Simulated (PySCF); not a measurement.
Isomers of C3H9ClOSi2, mass 151.988 u with the commonest isotopes. Computed with B3LYP/def2-SVPD in PySCF (dipole) on a GFN2-xTB geometry, gas phase. One conformer each, none proved a minimum here; rigid rotors.

Problem. Order these by out-of-plane moment Σ m c² = (Ia + Ib − Ic)/2, largest first.
A. `[CH2:1]=[CH:2][Si@@H:3]([O:4][CH3:5])[SiH2:6][Cl:7]` with C1–C2–Si3–O4 -17°, C2–Si3–O4–C5 -62°, C2–Si3–Si6–Cl7 64°
B. `[CH2:1]=[CH:2][SiH2:3][C@H:4]([Cl:5])[SiH2:6][OH:7]` with C1–C2–Si3–C4 8°, C2–Si3–C4–Cl5 -171°, Si3–C4–Si6–O7 177°, C4–Si6–O7–H -49°
C. `[CH2:1]=[CH:2][C@@H:3]([Cl:4])[SiH2:5][SiH2:6][OH:7]` with C1–C2–C3–Cl4 134°, C2–C3–Si5–Si6 -176°, C3–Si5–Si6–O7 -166°, Si5–Si6–O7–H 180°

Solution. A (38.41 u·Å²), B (32.04 u·Å²), C (26.60 u·Å²).

Problem. Order these by radius of gyration √(Σ m r²/M), largest first.
A. `[CH2:1]=[CH:2][C@@H:3]([Cl:4])[SiH2:5][SiH2:6][OH:7]` with C1–C2–C3–Cl4 134°, C2–C3–Si5–Si6 -176°, C3–Si5–Si6–O7 -166°, Si5–Si6–O7–H 180°
B. `[CH2:1]=[CH:2][SiH2:3][C@H:4]([Cl:5])[SiH2:6][OH:7]` with C1–C2–Si3–C4 8°, C2–Si3–C4–Cl5 -171°, Si3–C4–Si6–O7 177°, C4–Si6–O7–H -49°
C. `[CH2:1]=[CH:2][Si@@H:3]([O:4][CH3:5])[SiH2:6][Cl:7]` with C1–C2–Si3–O4 -17°, C2–Si3–O4–C5 -62°, C2–Si3–Si6–Cl7 64°

Solution. A (2.377 Å), C (2.326 Å), B (2.239 Å).

Problem. Order these by rotational constant A, largest first.
A. `[CH2:1]=[CH:2][SiH2:3][C@H:4]([Cl:5])[SiH2:6][OH:7]` with C1–C2–Si3–C4 8°, C2–Si3–C4–Cl5 -171°, Si3–C4–Si6–O7 177°, C4–Si6–O7–H -49°
B. `[CH2:1]=[CH:2][C@@H:3]([Cl:4])[SiH2:5][SiH2:6][OH:7]` with C1–C2–C3–Cl4 134°, C2–C3–Si5–Si6 -176°, C3–Si5–Si6–O7 -166°, Si5–Si6–O7–H 180°
C. `[CH2:1]=[CH:2][Si@@H:3]([O:4][CH3:5])[SiH2:6][Cl:7]` with C1–C2–Si3–O4 -17°, C2–Si3–O4–C5 -62°, C2–Si3–Si6–Cl7 64°

Solution. B (2472 MHz), C (2309 MHz), A (1826 MHz).

| SMILES | point group | Ia (u·Å²) | Ib (u·Å²) | Ic (u·Å²) | κ | μa (D) | μb (D) | μc (D) |
| --- | --- | --- | --- | --- | --- | --- | --- | --- |
| C=C[Si@@H](OC)[SiH2]Cl | C1 | 218.84 | 642.04 | 784.05 | -0.83 | 2.78 | 0.15 | 0.05 |
| C=C[C@@H](Cl)[SiH2][SiH2]O | C1 | 204.40 | 680.83 | 832.02 | -0.86 | 1.07 | 0.93 | 0.87 |
| C=C[SiH2][C@H](Cl)[SiH2]O | C1 | 276.70 | 516.99 | 729.60 | -0.50 | 1.29 | 0.34 | 0.33 |

Run times: 3 timed runs behind this (TDDFT B3LYP/def2-SVPD; inputs of 16 atoms) took 53 to 91 s of wall time each, on one thread of Arm Neoverse N1 or Arm Neoverse V1. The hosts were shared, so the times are rough.
